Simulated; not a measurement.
A basis-limit estimate, worked out

An elementary step of C2H10BN, closed shell (C₂H₈BN ([BH2][N]([CH3])[CH3]) + H₂ → C₂H₇N (CNC) + BH₃ (still joined by a long B–N bond); bonds formed: B1–H8, N2–H7; bonds broken: H7–H8; bonds weakened to dative contacts: B1–N2). “Start” is the structure reached by relaxing down from the saddle towards the reactants; PBE0-D4/def2-TZVP structures. The saddle:

| atom | x (Å) | y (Å) | z (Å) |
| --- | --- | --- | --- |
| B1 | 0.0994 | -0.2200 | 1.4031 |
| N2 | 0.1544 | -0.0324 | -0.1437 |
| C3 | -0.6026 | -0.9628 | -0.9435 |
| C4 | 0.1490 | 1.3217 | -0.6384 |
| H5 | 0.0853 | 0.7943 | 2.0412 |
| H6 | -0.5472 | -1.1554 | 1.7816 |
| H7 | 1.2313 | -0.4931 | 0.6782 |
| H8 | 1.3924 | -0.6669 | 1.6117 |
| H9 | -0.4396 | -1.9817 | -0.5894 |
| H10 | -1.6839 | -0.7617 | -0.8960 |
| H11 | -0.2928 | -0.9116 | -1.9924 |
| H12 | 0.4513 | 1.3500 | -1.6903 |
| H13 | 0.8483 | 1.9332 | -0.0665 |
| H14 | -0.8456 | 1.7862 | -0.5556 |

Program: an electronic-structure code. Basis: def2-TZVPP and def2-QZVPP. Cores are frozen in the correlated methods.

Energies in eV:

| quantity | saddle | start |
| --- | --- | --- |
| Hartree–Fock, triple zeta (X = 3) | -4371.64299 | -4373.93970 |
| Hartree–Fock, quadruple zeta (X = 4) | -4371.87234 | -4374.17175 |
| MP2 correlation, X = 3 | -19.81768 | -19.26277 |
| MP2 correlation, X = 4 | -21.04065 | -20.47718 |
| CCSD(T) correlation, X = 3 | -21.91758 | -21.42190 |

(1) Work out the barrier at the basis limit: extrapolate Hartree–Fock as E(X) = E∞ + A exp(−7.88 √X) and the MP2 correlation as E(X) = E∞ + B X^−2.97 (the exponents that Neese and Valeev fitted for def2-TZVPP and QZVPP), then add CCSD(T) − MP2 in triple zeta.

The T1 diagnostic stays at or below 0.013.

Results:

(1) Each step is linear, so take the differences first (saddle − start): Hartree–Fock 2.29671 (X = 3) and 2.29941 (X = 4); MP2 correlation -0.55491 and -0.56347; CCSD(T) correlation -0.49568.
Two points give E∞ = E(4) + w [E(4) − E(3)], with w = 1/(exp(7.88 (2 − √3)) − 1) = 0.1377 for Hartree–Fock and w = 1/((4/3)^2.97 − 1) = 0.7407 for the correlation.
Hartree–Fock: 2.29941 + 0.1377 × 0.00270 = 2.2998 eV.
MP2 correlation: -0.56347 + 0.7407 × (-0.00856) = -0.5698 eV.
CCSD(T) − MP2: -0.49568 − (-0.55491) = 0.0592 eV.
Sum: 2.2998 + (-0.5698) + 0.0592 = 1.7892 eV, or 41.26 kcal/mol. Plain CCSD(T) in triple zeta gives 1.8010 eV, so the larger basis shifts the result by -0.0118 eV.

Labels in which every atom is bracketed show which atoms are joined, not bond orders.

For scale, one of the runs: CCSD(T)/def2-TZVPP, 264 basis functions, launched by `dft run in.yaml --threads 4 --pin off --events-out ev --progress --plain --max-ram 9574MiB`. Time: 2.4 min of wall clock on 4 CPU threads of an Arm Neoverse V1; the host was shared. Peak host memory: 6.8 GiB.
